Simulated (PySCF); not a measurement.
In(H)(F)2(HOMe) (CH5F2InO), SMILES CO.[F][InH][F] (of its parts, which are bonded in the computed structure), neutral, multiplicity 1.

Geometry optimised at r2SCAN-D4/def2-SVP. The structure was generated by enumeration; whether it is a known compound was not checked. The def2 effective core potentials stand for the cores of In; spin–orbit coupling is left out.

Computed with PySCF with TDDFT-PBE/def2-SVPD.

Vertical excitations. 

Problem. Give excitation energies, oscillator strengths and character. (An estimate is asked for; the answer gives what the named calculation found.)

Solution. 
```tsv
state	energy (eV)	λ (nm)	f	main pairs
S1	5.78	214	0.008	HOMO→LUMO 98 %
S2	6.13	202	0.037	HOMO−1→LUMO 73 %, HOMO−2→LUMO 17 %
S3	6.19	200	0.011	HOMO−3→LUMO 56 %, HOMO−2→LUMO 40 %
S4	6.26	198	0.035	HOMO−3→LUMO 37 %, HOMO−2→LUMO 36 %, HOMO−1→LUMO 16 %, HOMO−5→LUMO 7 %
S5	6.56	189	0.010	HOMO→LUMO+1 89 %
S6	6.62	187	0.004	HOMO−4→LUMO 93 %
S7	6.75	184	0.037	HOMO−1→LUMO+1 90 %
S8	6.85	181	0.002	HOMO−2→LUMO+1 91 %
S9	6.99	177	0.004	HOMO−3→LUMO+1 74 %, HOMO−5→LUMO 12 %
S10	7.20	172	0.011	HOMO→LUMO+2 62 %, HOMO−6→LUMO 12 %
T1	5.51	225	0	HOMO−1→LUMO 76 %, HOMO→LUMO 13 %
T2	5.58	222	0	HOMO→LUMO 86 %
T3	5.84	212	0	HOMO−2→LUMO 93 %
T4	5.94	209	0	HOMO−3→LUMO 97 %
```
Triplets are in the Tamm–Dancoff approximation, which puts them higher than full response would, so one can lie above its singlet here.
